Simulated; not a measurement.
Values are calculated unless marked as measured or tabulated.
Fm8+, configuration [Rn] 5f6 (the NIST ground configuration).

Level of theory: Dirac Kohn-Sham, LB94 model potential, spin-unpolarised, spherical densities, finite nucleus; open shells fill j = l - 1/2 first; Fermi nuclear charge, rms radius 5.89 fm (estimated from 0.836 A^(1/3) + 0.57 fm) (a radial shooting solver on a logarithmic mesh with Libxc functionals).

Energy parts (hartree):
| part | energy |
|---|---|
| kinetic | 45003.4657 |
| electron-nucleus | -91727.2561 |
| Hartree | 12414.9532 |
(The LB94 potential has no energy functional, so no total or exchange-correlation energy is given.)

Orbitals (lengths in bohr, moments of r in powers of bohr; r(max) is where P^2 peaks; r(90%) holds 90 % of the orbital's charge):
| orbital | occ. | eigenvalue (hartree) | r(90%) | r(max) | small-component weight |
|---|---|---|---|---|---|
| 1s1/2 | 2 | -5244.126 | 0.0224 | 0.006915 | 1.55e-01 |
| 2s1/2 | 2 | -1017.004 | 0.0787 | 0.04249 | 3.73e-02 |
| 2p1/2 | 2 | -986.0445 | 0.0675 | 0.02944 | 3.76e-02 |
| 2p3/2 | 4 | -769.6899 | 0.0827 | 0.03951 | 3.06e-02 |
| 3s1/2 | 2 | -267.6028 | 0.191 | 0.1206 | 1.29e-02 |
| 3p1/2 | 2 | -252.9056 | 0.183 | 0.1109 | 1.30e-02 |
| 3p3/2 | 4 | -202.0229 | 0.211 | 0.1306 | 1.09e-02 |
| 3d3/2 | 4 | -178.5768 | 0.188 | 0.09973 | 1.08e-02 |
| 3d5/2 | 6 | -168.7957 | 0.196 | 0.1049 | 1.03e-02 |
| 4s1/2 | 2 | -75.28724 | 0.400 | 0.2676 | 4.83e-03 |
| 4p1/2 | 2 | -68.40491 | 0.400 | 0.2625 | 4.76e-03 |
| 4p3/2 | 4 | -54.65097 | 0.453 | 0.2999 | 3.94e-03 |
| 4d3/2 | 4 | -43.66515 | 0.455 | 0.2866 | 3.74e-03 |
| 4d5/2 | 6 | -41.21868 | 0.470 | 0.2969 | 3.55e-03 |
| 4f5/2 | 6 | -26.77568 | 0.462 | 0.2473 | 3.23e-03 |
| 4f7/2 | 8 | -26.09170 | 0.469 | 0.2518 | 3.15e-03 |
| 5s1/2 | 2 | -21.31648 | 0.795 | 0.5418 | 1.72e-03 |
| 5p1/2 | 2 | -18.44944 | 0.823 | 0.5519 | 1.63e-03 |
| 5p3/2 | 4 | -14.78191 | 0.934 | 0.6264 | 1.31e-03 |
| 5d3/2 | 4 | -10.52695 | 1.03 | 0.6609 | 1.11e-03 |
| 5d5/2 | 6 | -9.97221 | 1.07 | 0.6834 | 1.04e-03 |
| 6s1/2 | 2 | -6.85879 | 1.62 | 1.094 | 5.07e-04 |
| 6p1/2 | 2 | -5.87450 | 1.75 | 1.161 | 4.44e-04 |
| 5f5/2 | 6 | -5.15351 | 1.38 | 0.7795 | 6.80e-04 |
| 6p3/2 | 4 | -5.06349 | 1.98 | 1.325 | 3.49e-04 |
| 5f7/2 | 0 | -5.05337 | 1.40 | 0.7926 | 6.58e-04 |
| 6d3/2 | 0 | -3.77153 | 2.35 | 1.547 | 2.54e-04 |
| 6d5/2 | 0 | -3.66942 | 2.41 | 1.597 | 2.42e-04 |
| 7s1/2 | 0 | -3.29466 | 3.00 | 2.148 | 1.81e-04 |

The highest occupied level is 6p3/2 at -137.78 eV. For comparison, the ionisation energy in NIST's Atomic Spectra Database is 136 eV (theoretical). In exact Kohn-Sham theory the highest level is minus the ionisation energy, but local and semilocal functionals leave it too shallow, through self-interaction and a potential that decays too fast; potentials with the right tail come closer.

Beside tabulated values, note that spin-unpolarised runs miss the spin-polarisation part of the exchange energy of open shells.

Run time: the calculation behind this took 0.21 s of wall time on one thread (processor not recorded).
